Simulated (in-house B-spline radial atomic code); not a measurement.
## Ionising the dubnium ion Db⁵⁺ with different functionals

Computed with a radial B-spline atomic code at the basis-set limit: scalar-relativistic (spin-free X2C) Hamiltonian, Fermi nucleus of rms radius 5.95995 fm, spin-polarised at highest spin, spherical fractional occupations for the functionals, and exact exchange of hybrids averaged over the configuration. The ionisation energy is the difference of two self-consistent energies, [Rn] 5f14 → [Rn] 5f13, without Breit or QED terms; ε is the level of the shell that loses the electron (its least bound occupied spin orbital). There is no spin-orbit coupling in this Hamiltonian.

```tsv
method	rung	ΔSCF (eV)	-ε(5f) (eV)
PBE0	global hybrid	86.20	79.52
B3LYP	global hybrid	86.16	78.83
TPSSh	global hybrid	86.26	77.59
BHandHLYP	global hybrid	85.69	82.36
r2SCAN0	global hybrid	86.50	79.87
B97-1	global hybrid	86.14	78.92
HSE06	range-separated hybrid	86.16	79.07
wB97X	range-separated hybrid	85.95	81.71
CAM-B3LYP	range-separated hybrid	86.05	80.77
LC-wPBE	range-separated hybrid	86.15	81.74
```

(1) Among the functionals, which spreads more, the ΔSCF values or the orbital energies?

(2) How do they compare with the NIST value?

Results:

(1) The orbital energies: ΔSCF values span about 0.82 eV and the orbital energies 4.77 eV; here energy differences depend much less on the functional than eigenvalues do.

(2) NIST lists 86 eV ± 2 (tabulated theory, ground level to ground level). Errors run from -0.31 to +0.50 eV; all lie within about twice that uncertainty, so the table can't rank the methods.

Cost: 10 timed runs behind this took 0.79 to 6 s of wall time each (median 1.1 s), on one thread (processor not recorded).
